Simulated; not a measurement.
Consider the formal exchange of groups at the Se–C bond: `[SiH3]B1NC1[SeH]` + `C=C(F)[SiH3]` → `C=C(F)[SiH2][SeH]` + `[SiH3]B1CN1`.

Calculated with an electronic-structure code (gas phase, PBE0-D4/def2-TZVP geometries, no zero-point term in ΔE). CCSD(T)/CBS is the MP2 limit (def2-TZVPP, def2-QZVPP) plus CCSD(T) − MP2 in def2-TZVPP, frozen cores. Functionals use def2-TZVPP. B3LYP here is the variant with VWN-RPA as its local correlation; programs differ in this. For Se outer-core shells are correlated without core-valence functions, which leaves a few kJ/mol of doubt a bond. Scalar relativity is left out up to krypton. Each species was taken in one conformer, which may not be the lowest.

| level | ΔE (kJ/mol) |
| --- | --- |
| PBE0-D4 | -97.3 |
| B3LYP-D4 | -91.7 |
| ωB97X-V | -93.9 |
| ωB97M-V | -95.8 |
| r2SCAN | -96.2 |
| CCSD/def2-TZVPP | -92.7 |
| CCSD(T)/def2-TZVPP | -90.6 |
| SCS-MP2/def2-QZVPP | -92.5 |

(1) What does CCSD(T)/CBS give? (Best estimate.)

Largest T1 diagnostic among the species: 0.014.

Results:

(1) The calculation gave: -95.3 kJ/mol. The listed levels differ from it by -2.0, 3.6, 1.4, -0.5, -0.9, 2.6, 4.7, 2.8 kJ/mol.

In def2-TZVPP, CCSD(T) changes the Hartree–Fock value by +9.2 kJ/mol (the triples alone add +2.1 kJ/mol) and MP2 changes it by +7.4 kJ/mol. From PBE to PBE0 (25 % exact exchange), in def2-TZVPP and without D4, ΔE moves by −5.1 kJ/mol.

CCSD(T)/CBS has its own doubt, a few kJ/mol and more with outer-core shells, so smaller differences from it don't rank the levels.

Wall-clock times of runs on species here (9 to 11 atoms): PBE0-D4/def2-TZVPP single point (4 runs), 2.3 to 4 s each; wB97X-V/def2-TZVPP single point (4 runs), 5.5 to 10 s each; MP2/def2-QZVPP single point (4 runs), 15 to 30 s each; PBE0-D4/def2-TZVP vibrational analysis (3 runs), 94 s to 2.4 min each. They ran on 2 to 4 threads of Arm Neoverse V1 or Arm Neoverse V2 (where recorded). Some hosts were shared with other jobs. The program was a development build.
